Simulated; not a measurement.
Results at the PBE0-D4/def2-TZVP geometry: LUMO energy (PBE/def2-TZVPP) -0.84 eV; zero-point energy (PBE0-D4/def2-TZVP) 108.4 kJ/mol; HOMO energy (PBE/def2-TZVPP) -5.98 eV.

Each molecule was computed in one conformer, which needn't be the lowest.

Problem. Which molecule gave them?
A. `OCC#CF`
B. `B[CH2][GeH3]`
C. `OB1NB1F`
D. `C=N[BH][AlH][NH2]`

Solution. C. The others give `OCC#CF`: -0.32, 143.8, -6.38; `B[CH2][GeH3]`: -2.22, 185.8, -7.58; `C=N[BH][AlH][NH2]`: -2.01, 200.3, -5.80.

Wall times of runs on species here: PBE0-D4/def2-TZVP vibrational analysis (4 runs), 66 s to 1.9 min each. They ran on 2 to 4 threads of Arm Neoverse V2 (where recorded). Some shared hosts; development build.
